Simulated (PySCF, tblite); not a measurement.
Isomers of C6H16P2, one GFN2-xTB conformer each. Single-point energies are computed at PBE0/pcSseg-1 (PySCF, gas phase, no added dispersion term), electronic only.

| SMILES | GFN2-xTB relative energy (kcal/mol) |
| --- | --- |
| CP(C)CCP(C)C | 14.0 |
| CCCP(C)P(C)C | 2.7 |
| C=[P@](C)(P)C(C)(C)C | 37.0 |
| CC(C)CPP(C)C | 0.0 |
| CC(C)PCP(C)C | 14.9 |
| CPCCCP(C)C | 14.5 |

Conformers: `[CH3:1][P:2]([CH3:3])[CH2:4][CH2:5][P:6]([CH3:7])[CH3:8]` with C1–P2–C4–C5 177°, P2–C4–C5–P6 180°, C4–C5–P6–C7 -177°; `[CH3:1][CH2:2][CH2:3][P:4]([CH3:5])[P:6]([CH3:7])[CH3:8]` with C1–C2–C3–P4 -177°, C2–C3–P4–C5 -76°, C3–P4–P6–C7 -82°; `[CH2:1]=[P@:2]([CH3:3])([PH2:4])[C:5]([CH3:6])([CH3:7])[CH3:8]` with C1–P2–P4–H -38° and 54°; `[CH3:1][CH:2]([CH3:3])[CH2:4][PH:5][P:6]([CH3:7])[CH3:8]` with C1–C2–C4–P5 -63°, C2–C4–P5–P6 -151°, C4–P5–P6–C7 175°; `[CH3:1][CH:2]([CH3:3])[PH:4][CH2:5][P:6]([CH3:7])[CH3:8]` with C1–C2–P4–C5 163°, C2–P4–C5–P6 -149°, P4–C5–P6–C7 -71°; `[CH3:1][PH:2][CH2:3][CH2:4][CH2:5][P:6]([CH3:7])[CH3:8]` with C1–P2–C3–C4 -170°, P2–C3–C4–C5 180°, C3–C4–C5–P6 -61°, C4–C5–P6–C7 -177°.

What does PBE0/pcSseg-1 give for the same structures?

```
              SMILES  PBE0/pcSseg-1 E (Eh)  PBE0/pcSseg-1 (kcal/mol)  GFN2-xTB (kcal/mol)  point group
        CCCP(C)P(C)C            -920.37777                       0.0                  2.7           C1
        CC(C)CPP(C)C            -920.37184                       3.7                  0.0           C1
        CP(C)CCP(C)C            -920.37047                       4.6                 14.0           Ci
        CC(C)PCP(C)C            -920.36212                       9.8                 14.9           C1
          CPCCCP(C)C            -920.36146                      10.2                 14.5           C1
C=[P@](C)(P)C(C)(C)C            -920.30399                      46.3                 37.0           C1
```

GFN2-xTB puts CC(C)CPP(C)C lowest instead; measured from each level's own lowest isomer, the values differ by up to 9.4 kcal/mol (CP(C)CCP(C)C: 14.0 against 4.6). Neighbours under 2.5 kcal/mol apart (CC(C)CPP(C)C and CP(C)CCP(C)C; CC(C)PCP(C)C and CPCCCP(C)C) can change places with a better method, another conformer or zero-point energy.

Which frontier levels, dipoles and rotational constants go with these structures?

```
              SMILES  HOMO (eV, PBE0/pcSseg-1)  LUMO (eV)  dipole (D)       A, B, C (MHz)
        CCCP(C)P(C)C                     -5.98       0.40        0.17  2419, 737.8, 621.2
        CC(C)CPP(C)C                     -6.10       0.26        0.33  2985, 604.8, 571.8
        CP(C)CCP(C)C                     -6.43       1.03        0.00  2889, 571.0, 516.8
        CC(C)PCP(C)C                     -6.58       0.63        1.58  3039, 601.4, 568.8
          CPCCCP(C)C                     -6.41       0.76        1.39  2986, 507.1, 502.0
C=[P@](C)(P)C(C)(C)C                     -5.18       0.17        2.58    1653, 1188, 1035
```

What happens when harmonic zero-point energies from GFN2-xTB frequencies are added?

| SMILES | ZPE (kcal/mol) | electronic (kcal/mol) | with ZPE (kcal/mol) |
| --- | --- | --- | --- |
| CCCP(C)P(C)C | 128.9 | 0.0 | 0.0 |
| CC(C)CPP(C)C | 128.4 | 3.7 | 3.3 |
| CP(C)CCP(C)C | 127.5 | 4.6 | 3.2 |
| CC(C)PCP(C)C | 127.3 | 9.8 | 8.3 |
| CPCCCP(C)C | 127.4 | 10.2 | 8.8 |
| C=[P@](C)(P)C(C)(C)C | 124.9 | 46.3 | 42.3 |

The zero-point energies span 4.0 kcal/mol. The lowest isomer stays, but the order above it changes.

Wall time of the runs with 24 atoms in the input, where recorded: PBE0/pcSseg-1 NMR shielding in PySCF (6 runs), 45 s to 2.1 min each. They ran on one thread of Arm Neoverse V1 or Arm Neoverse V2 (where recorded). The times give a sense of scale. Some hosts were shared with other jobs.
